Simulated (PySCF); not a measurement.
# How methods differ on the ionisation energy of Db(75+)

Db(75+) [Ar] 3d10 4s2 → Db(76+) [Ar] 3d10 4s1 [4s1/2^1, M_J = 1/2], as a difference of total energies. Calculation: PySCF 2.14, in an uncontracted even-tempered set (15 s from 16 bohr⁻², ratio 2.8; 14 p from 21 bohr⁻², ratio 2.8; 8 d from 38 bohr⁻², ratio 2.8; 4 f from 83 bohr⁻², ratio 3); the two-component X2C-1e Hamiltonian. Correlated levels: [Ne] frozen; the 60 highest virtual spinors dropped. "Screened" scales the spin-orbit matrix elements by Boettger's factors to mimic the two-electron term; Breit and QED terms are absent.

```csv
method,ionisation energy (eV)
GHF (spin-free),6612.9
GMP2 (spin-free),6615.5
GHF (screened spin-orbit),6609.4
GMP2 (screened spin-orbit),6612.5
```

Q: How much does correlation contribute at GMP2 (screened spin-orbit)?

A: 6612.5 − (6609.4) = 3.1 eV, measured against GHF (screened spin-orbit).

Breit and QED terms and the two-electron picture change are absent.

For comparison: 6650 ± 100 eV (theoretical estimate listed by NIST; NIST Atomic Spectra Database, ionization energies).
